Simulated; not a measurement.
Species: Gd4+. Configuration: [Kr] 4d10 4f6 5s2 5p5.5 5d0.5 (fractional occupations, a model configuration). Calculated with a radial shooting solver on a logarithmic mesh with Libxc functionals: non-relativistic Kohn-Sham, PBE, spin-unpolarised, spherical densities, point nucleus; relativity is left out, which matters for an element this heavy.

Radial electron density D(r) = 4 pi r^2 rho(r):

```
   r/bohr * D(r) (the largest magnitude, 109, reaches the edge; | marks zero)
 0.001598 | *
 0.002131 |   *
  0.00282 |      *
 0.003761 |         *
 0.005016 |               *
 0.006637 |                     *
 0.008852 |                             *
  0.01181 |                                    *
  0.01562 |                                        *
  0.02083 |                                        *
  0.02779 |                                     *
  0.03677 |                                     *
  0.04904 |                                             *
  0.06541 |                                                      *
  0.08654 |                                                     *
   0.1154 |                                            *
    0.154 |                                             *
   0.2037 |                                                *
   0.2717 |                                  *
   0.3595 |                    *
   0.4794 |                       *
   0.6395 |                    *
   0.8461 |          *
    1.128 |     *
    1.505 |   *
    1.991 | *
    2.656 *
    3.543 *
    4.687 *
```

D(r) has 4 maxima, at r = 0.0175, 0.0732, 0.193, 0.524 bohr, and minima at 0.0316, 0.130, 0.380 bohr, inside which lie 1.97, 11.40, 29.47 electrons.

The calculation behind this needed 0.15 s on one thread (processor not recorded).
